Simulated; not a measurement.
Basis sets compared for C22⁺. Total charge 1; doublet. Geometry r2SCAN-D4/def2-SVP. The program on 2 threads of AMD EPYC 7R13 on a shared host and a share (18 GiB) of an NVIDIA H100 80GB HBM3; times are rough, and most runs start from earlier orbitals.

Cartesian coordinates in Å:
```
C 0.941 2.194 -1.854
C -0.843 -0.440 2.546
C 1.279 1.381 -2.928
C 1.856 3.406 0.135
C -1.088 -1.786 2.213
C -0.154 0.568 3.194
C -0.399 -1.699 -2.216
C -0.727 -2.748 -1.345
C -0.701 -3.888 0.889
C -1.108 -1.376 -1.063
C 1.232 2.586 2.441
C -0.208 1.712 -1.175
C 1.681 3.114 -1.066
C -1.017 -3.069 1.836
C 0.397 -1.024 -3.120
C 1.700 3.189 1.448
C -0.789 -3.680 -0.387
C 0.531 1.595 3.005
C -0.866 0.892 -0.530
C -1.288 -0.381 -0.094
C -1.302 -0.707 1.277
C 0.871 0.162 -3.206
```

Single mean-field runs in def2-TZVP are fitted with def2-universal-jkfit. At PBE0-D4/def2-SVP, PBE0-D4/def2-TZVP the charge 1 doublet is spin-contaminated (final ⟨S²⟩ up to 0.88, 0.75 for a pure state). Another isomer (doublet) lies 0.95 eV lower at PBE0-D4/def2-TZVP; other spin states weren't run for this one.

```json
{"level": "PBE-D4/def2-SVP", "functions": "308", "energy (Eh)": "-835.7097", "HOMO (eV)": "-9.68", "LUMO (eV)": "-8.68", "wall time": "5.5 s"}
{"level": "PBE0-D4/def2-SVP", "functions": "308", "energy (Eh)": "-835.6657", "HOMO (eV)": "-10.52", "LUMO (eV)": "-7.94", "wall time": "6 s"}
```

Task: Estimate the rows for PBE-D4/def2-TZVP (with forces), PBE0-D4/def2-TZVP.

Result: 
```
                         level  functions  energy (Eh)  HOMO (eV)  LUMO (eV)  wall time
PBE-D4/def2-TZVP (with forces)        682    -836.5875      -9.66      -8.65      7.5 s
             PBE0-D4/def2-TZVP        682    -836.5428     -10.45      -7.85       11 s
```
